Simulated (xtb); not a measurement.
The multiplicity was assumed; other spin states weren't computed.

Species: [Ni(edt)2] (charge 0, multiplicity 1).

These are GFN2-xTB (xtb) values and carry that method's errors.

```
xtb start.xyz --ohess tight --gfn 2 --chrg 0 --uhf 0 --iterations 400

# start.xyz
13

Ni     0.041600    -0.016900    -0.027900
S      1.566300    -0.223100     1.683400
C      2.497000     1.185000     1.479100
C      2.265700     2.086500     0.489200
S      1.019100     1.902600    -0.655400
S     -1.503400     0.180500    -1.737700
C     -2.491900    -1.175200    -1.473500
C     -2.286000    -2.072900    -0.471600
S     -1.011500    -1.958100     0.645100
H      3.295000     1.322600     2.195000
H      2.867400     2.977100     0.376300
H     -3.316400    -1.286400    -2.164400
H     -2.942900    -2.921900    -0.337600
```

Output:

```
[...]
eigval :      793.86   805.35   805.62   873.44   875.52  1110.25
eigval :     1110.79  1225.67  1226.42  1398.90  1441.18  3058.67
eigval :     3058.92  3068.52  3068.77
           -------------------------------------------------
          |                Property Printout                |
           -------------------------------------------------

    * Orbital Energies and Occupations

         #    Occupation            Energy/Eh            Energy/eV
      -------------------------------------------------------------
         1        2.0000           -0.7306563             -19.8822
       ...           ...                  ...                  ...
        15        2.0000           -0.4790377             -13.0353
        16        2.0000           -0.4600097             -12.5175
        17        2.0000           -0.4324749             -11.7682
        18        2.0000           -0.4253427             -11.5742
        19        2.0000           -0.4241978             -11.5430
        20        2.0000           -0.4147593             -11.2862
        21        2.0000           -0.4033004             -10.9744
        22        2.0000           -0.4026485             -10.9566
        23        2.0000           -0.3991258             -10.8608
        24        2.0000           -0.3976311             -10.8201
        25        2.0000           -0.3943639             -10.7312
        26        2.0000           -0.3943476             -10.7307
        27        2.0000           -0.3865493             -10.5185 (HOMO)
        28        0.0000           -0.3564898              -9.7006 (LUMO)
        29                         -0.3198011              -8.7022
        30                         -0.2487801              -6.7697
        31                         -0.2462654              -6.7012
        32                         -0.1815590              -4.9405
        33                         -0.1740814              -4.7370
        34                         -0.1509101              -4.1065
        35                         -0.1422525              -3.8709
        36                         -0.0433568              -1.1798
        37                         -0.0203649              -0.5542
        38                         -0.0179584              -0.4887
       ...                                ...                  ...
        65                          2.3635183              64.3146
      -------------------------------------------------------------
                  HL-Gap            0.0300594 Eh            0.8180 eV
             Fermi-level           -0.3715193 Eh          -10.1096 eV

     #   Z          covCN         q      C6AA      α(0)
     1  28 Ni       3.474    -0.282   189.166    28.379
     2  16 S        2.122     0.006   140.823    19.973
     3   6 C        2.966     0.004    27.937     8.670
     4   6 C        2.966     0.004    27.937     8.670
     5  16 S        2.122     0.006   140.823    19.973
     6  16 S        2.122     0.006   140.826    19.973
     7   6 C        2.966     0.004    27.938     8.670
     8   6 C        2.966     0.004    27.937     8.670
     9  16 S        2.122     0.006   140.826    19.973
    10   1 H        0.926     0.061     2.187     2.313
    11   1 H        0.926     0.061     2.187     2.313
    12   1 H        0.926     0.061     2.187     2.312
    13   1 H        0.926     0.061     2.187     2.312

 Mol. C6AA /au·bohr⁶  :       7755.245916
 Mol. C8AA /au·bohr⁸  :     348983.356280
 Mol. α(0) /au        :        152.199594

Wiberg/Mayer (AO) data.
largest (>0.10) Wiberg bond orders for each atom

 ---------------------------------------------------------------------------
     #   Z sym  total        # sym  WBO       # sym  WBO       # sym  WBO
 ---------------------------------------------------------------------------
     1  28 Ni   3.616 --     6 S    0.862     9 S    0.862     5 S    0.862
                             2 S    0.862
     2  16 S    2.758 --     3 C    1.285     1 Ni   0.862     6 S    0.181
                             9 S    0.159     5 S    0.120
     3   6 C    3.953 --     4 C    1.554     2 S    1.285    10 H    0.955
     4   6 C    3.953 --     3 C    1.554     5 S    1.285    11 H    0.955
     5  16 S    2.758 --     4 C    1.285     1 Ni   0.862     9 S    0.181
                             6 S    0.159     2 S    0.120
     6  16 S    2.758 --     7 C    1.284     1 Ni   0.862     2 S    0.181
                             5 S    0.159     9 S    0.120
     7   6 C    3.953 --     8 C    1.555     6 S    1.284    12 H    0.955
     8   6 C    3.953 --     7 C    1.555     9 S    1.285    13 H    0.955
     9  16 S    2.758 --     8 C    1.285     1 Ni   0.862     5 S    0.181
                             2 S    0.159     6 S    0.120
    10   1 H    0.993 --     3 C    0.955
    11   1 H    0.993 --     4 C    0.955
    12   1 H    0.993 --     7 C    0.955
    13   1 H    0.993 --     8 C    0.955
 ---------------------------------------------------------------------------

Topologies differ in total number of bonds
Writing topology from bond orders to xtbtopo.mol

molecular dipole:
                 x           y           z       tot (Debye)
 q only:       -0.004       0.004       0.004
   full:       -0.005       0.005       0.006       0.022
molecular quadrupole (traceless):
                xx          xy          yy          xz          yz          zz
 q only:        4.990       8.387      -0.698       5.439       2.355      -4.293
  q+dip:        7.831      10.905      -1.461       6.071       5.552      -6.369
   full:        8.861      10.634      -1.931       5.005       7.688      -6.930

           -------------------------------------------------
          |                Geometry Summary                 |
           -------------------------------------------------

      molecular mass/u    :      239.0272033
   center of mass at/Å    :        0.0028638      -0.0024114      -0.0029806
  moments of inertia/u·Å² :        0.3350849E+03   0.7762799E+03   0.1111357E+04
rotational constants/cm⁻¹ :        0.5030854E-01   0.2171592E-01   0.1516851E-01

 * 14 selected distances

     #   Z          #   Z                                           value/Å
     1  28 Ni       2  16 S                                       2.1596417 (max)
     2  16 S        3   6 C                                       1.6997666
     3   6 C        4   6 C                                       1.3587304
     1  28 Ni       5  16 S                                       2.1595036
     4   6 C        5  16 S                                       1.6997478
     1  28 Ni       6  16 S                                       2.1594902
     6  16 S        7   6 C                                       1.6999918
     7   6 C        8   6 C                                       1.3586013
     1  28 Ni       9  16 S                                       2.1595964
     8   6 C        9  16 S                                       1.6999241
     3   6 C       10   1 H                                       1.0800956
     4   6 C       11   1 H                                       1.0801215
     7   6 C       12   1 H                                       1.0800742 (min)
     8   6 C       13   1 H                                       1.0800941

 * 4 distinct bonds (by element types)

   Z      Z             #   av. dist./Å        max./Å        min./Å
   1 H    6 C           4     1.0800963     1.0801215     1.0800742
   6 C    6 C           2     1.3586658     1.3587304     1.3586013
   6 C   16 S           4     1.6998576     1.6999918     1.6997478
  16 S   28 Ni          4     2.1595580     2.1596417     2.1594902

           -------------------------------------------------
          |               Frequency Printout                |
           -------------------------------------------------
 projected vibrational frequencies (cm⁻¹)
eigval :       -0.00    -0.00    -0.00    -0.00     0.00     0.00
eigval :       41.20    51.45   110.92   156.13   183.15   184.97
eigval :      200.22   240.47   277.92   313.65   318.80   339.20
eigval :      343.33   577.03   586.01   722.81   726.12   765.86
Molecule has the following symmetry elements: (i) 3*(C2) 3*(sigma)
It seems to be the D2h point group
eigval :      793.86   805.35   805.62   873.44   875.52  1110.25
eigval :     1110.79  1225.67  1226.42  1398.90  1441.18  3058.67
eigval :     3058.92  3068.52  3068.77
 reduced masses (amu)
   1: 24.26   2: 27.98   3: 32.86   4: 28.41   5: 32.86   6: 26.74   7: 22.33   8: 29.74
   9: 30.62  10: 23.52  11: 24.97  12: 30.84  13: 44.30  14: 31.14  15: 31.70  16: 46.28
  17: 50.09  18: 11.51  19: 11.12  20: 17.41  21: 18.13  22:  3.09  23:  2.88  24: 18.65
  25: 18.53  26:  3.84  27:  3.83  28: 13.49  29: 13.59  30:  1.50  31:  1.54  32:  4.44
  33:  4.52  34: 11.50  35: 11.59  36:  1.76  37:  1.76  38:  1.89  39:  1.89
 IR intensities (km·mol⁻¹)
   1:  0.01   2:  0.00   3:  0.00   4:  0.01   5:  0.01   6:  0.00   7:  5.48   8:  0.05
   9:  8.99  10:  0.00  11:  0.00  12:  0.00  13:  2.00  14:  0.77  15:  0.00  16:  6.45
  17:  0.09  18:  0.13  19:  0.00  20:  0.00  21:  0.01  22: 25.31  23:  0.00  24:146.32
  25:  0.01  26:  0.03  27:  0.01  28:  0.10  29: 16.91  30:  0.44  31: 23.21  32:  1.76
  33:  0.05  34:220.70  35:  0.01  36:  1.48  37:  1.03  38:  1.90  39:  1.99
 Raman intensities (Ä⁴*amu⁻¹)
   1:  0.00   2:  0.00   3:  0.00   4:  0.00   5:  0.00   6:  0.00   7:  0.00   8:  0.00
   9:  0.00  10:  0.00  11:  0.00  12:  0.00  13:  0.00  14:  0.00  15:  0.00  16:  0.00
  17:  0.00  18:  0.00  19:  0.00  20:  0.00  21:  0.00  22:  0.00  23:  0.00  24:  0.00
  25:  0.00  26:  0.00  27:  0.00  28:  0.00  29:  0.00  30:  0.00  31:  0.00  32:  0.00
  33:  0.00  34:  0.00  35:  0.00  36:  0.00  37:  0.00  38:  0.00  39:  0.00
 output can be read by thermo (or use thermo option).
 writing <g98.out> molden fake output.
 recommended (thermochemical) frequency scaling factor: 1.0
           -------------------------------------------------
          |             Thermodynamic Functions             |
           -------------------------------------------------

d2h symmetry found (for desy threshold:  0.10E+00) used in thermo

          ...................................................
          :                      SETUP                      :
          :.................................................:
          :  # frequencies                          33      :
          :  # imaginary freq.                       0      :
          :  linear?                             false      :
          :  only rotor calc.                    false      :
          :  symmetry                              d2h      :
          :  rotational number                       4      :
          :  scaling factor                  1.0000000      :
          :  rotor cutoff                   50.0000000 cm⁻¹ :
          :  imag. cutoff                  -20.0000000 cm⁻¹ :
          :.................................................:

    mode    ω/cm⁻¹     T·S(HO)/kcal·mol⁻¹    T·S(FR)/kcal·mol⁻¹   T·S(vib)
   ------------------------------------------------------------------------
       1     41.20    -1.55053 ( 31.56%)    -1.11373 ( 68.44%)    -1.25156
       2     51.45    -1.41950 ( 52.85%)    -1.04798 ( 47.15%)    -1.24432
       3    110.92    -0.96980 ( 96.03%)    -0.82045 (  3.97%)    -0.96388
       4    156.13    -0.77406 ( 98.96%)    -0.71920 (  1.04%)    -0.77349
       5    183.15    -0.68457 ( 99.45%)    -0.67191 (  0.55%)    -0.68450
       6    184.97    -0.67908 ( 99.47%)    -0.66898 (  0.53%)    -0.67902
       7    200.22    -0.63537 ( 99.61%)    -0.64551 (  0.39%)    -0.63541
       8    240.47    -0.53649 ( 99.81%)    -0.59125 (  0.19%)    -0.53659
       9    277.92    -0.46107 ( 99.90%)    -0.54838 (  0.10%)    -0.46116
   ------------------------------------------------------------------------

   temp. (K)  partition function   enthalpy   heat capacity  entropy
                                   cal/mol     cal/K/mol   cal/K/mol   J/K/mol
 298.15  VIB  0.365E+04             5231.318     30.670     32.236
         ROT  0.325E+06              888.752      2.981     28.201
         INT  0.119E+10             6120.070     33.651     60.437
         TR   0.358E+28             1481.254      4.968     42.296
         TOT                        7601.3240    38.6194   102.7330   429.8347

       T/K    H(0)-H(T)+PV         H(T)/Eh          T*S/Eh         G(T)/Eh
   ------------------------------------------------------------------------
    298.15    0.121135E-01    0.805977E-01    0.488117E-01    0.317860E-01
   ------------------------------------------------------------------------

         :::::::::::::::::::::::::::::::::::::::::::::::::::::
         ::                  THERMODYNAMIC                  ::
         :::::::::::::::::::::::::::::::::::::::::::::::::::::
         :: total free energy         -28.320695497179 Eh   ::
         ::.................................................::
         :: total energy              -28.352481498879 Eh   ::
         :: zero point energy           0.068484264906 Eh   ::
         :: G(RRHO) w/o ZPVE           -0.036698263207 Eh   ::
         :: G(RRHO) contrib.            0.031786001699 Eh   ::
         :::::::::::::::::::::::::::::::::::::::::::::::::::::

optimized geometry written to: xtbopt.xyz

           -------------------------------------------------
          | TOTAL ENERGY              -28.352481498879 Eh   |
          | TOTAL ENTHALPY            -28.271883753084 Eh   |
          | TOTAL FREE ENERGY         -28.320695497179 Eh   |
          | GRADIENT NORM               0.000321791712 Eh/α |
          | HOMO-LUMO GAP               0.817959014818 eV   |
           -------------------------------------------------

------------------------------------------------------------------------
```

Cost: very roughly 4 core-seconds.
